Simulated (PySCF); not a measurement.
**How the electrostatic solvation energy scales with the dielectric constant**

System: HBeClSe (SMILES [Cl][Be][SeH]), singlet, geometry from GFN2-xTB (such geometries of metal compounds can be far from the true shape). Level: HF/6-31G* (PySCF). Sums are taken with unrounded values, so a last digit can differ.

IEF-PCM at a fixed geometry gives E(solvent) - E(gas) = -7.55 kcal/mol in water (ε = 78.3553). Other solvents: dimethylsulfoxide (ε = 46.826), methanol (ε = 32.613), chloroform (ε = 4.7113).

### Question
Estimate the other solvents by scaling with f(ε) = (ε - 1)/(2ε + 1) (Onsager, for a dipole).

### Answer
f = 0.4905 for water; each estimate is -7.55 × f(ε)/0.4905.
| solvent | f(ε) | estimate (kcal/mol) | IEF-PCM run (kcal/mol) |
|---|---|---|---|
| dimethylsulfoxide | 0.4842 | -7.46 | -7.43 |
| methanol | 0.4774 | -7.35 | -7.30 |
| chloroform | 0.3561 | -5.48 | -5.13 |
The scaling leaves out higher multipoles, the cavity's shape and the solute's polarisation. Cavity and dispersion terms are in neither column.
